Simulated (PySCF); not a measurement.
Diatomic anions of Li with the halogens

CCSD(T) with double-zeta basis sets in PySCF, for the lowest determinant that a PBE0 search found; no spin–orbit coupling. De refers to high-spin ground-configuration atoms (the charge goes to the atom of lower measured ionisation energy or higher electron affinity, which is not always the lowest computed limit).

```json
{"M": "F", "basis": "aug-cc-pVDZ", "reference, frozen orbitals": "UHF, 1", "charged atom": "F−", "state (unpaired electrons)": "doublet (σ ↑)", "Re (Å)": "1.617", "ωe (cm⁻¹)": "852", "De (eV)": "2.97"}
{"M": "Br", "basis": "aug-pcseg-1", "reference, frozen orbitals": "UHF, 9", "charged atom": "Br−", "state (unpaired electrons)": "doublet (σ ↑)", "Re (Å)": "2.358", "ωe (cm⁻¹)": "408", "De (eV)": "1.50"}
{"M": "I", "basis": "def2-SVPD", "reference, frozen orbitals": "UHF, 4", "charged atom": "I−", "state (unpaired electrons)": "doublet (σ ↑)", "Re (Å)": "2.614", "ωe (cm⁻¹)": "334", "De (eV)": "1.23"}
{"M": "At", "basis": "def2-SVPD", "reference, frozen orbitals": "UHF, 4", "charged atom": "At−", "state (unpaired electrons)": "doublet (σ ↑)", "Re (Å)": "2.717", "ωe (cm⁻¹)": "310", "De (eV)": "n/a"}
```

The shortest bond is that of LiF⁻ (1.617 Å), the longest that of LiAt⁻ (2.717 Å).

The rows differ in basis set, which adds steps of its own.

Down a group the atoms grow and get heavier, so bonds lengthen and wavenumbers fall; this series shows no clear exception.

Correlated steps freeze the inner cores (1 to 9 orbitals); shallow outer-core shells are correlated. Correlated levels converge slowly with the basis: in double zeta they bind strong bonds too weakly, by up to about 1 eV, and carry superposition errors of some tenths. Spin–orbit coupling is left out. For an ion De counts to the pair picked by the measured ionisation energies or electron affinities, which need not be the lowest pair at this level. States were picked by a PBE0 search and need not be the measured ground states.
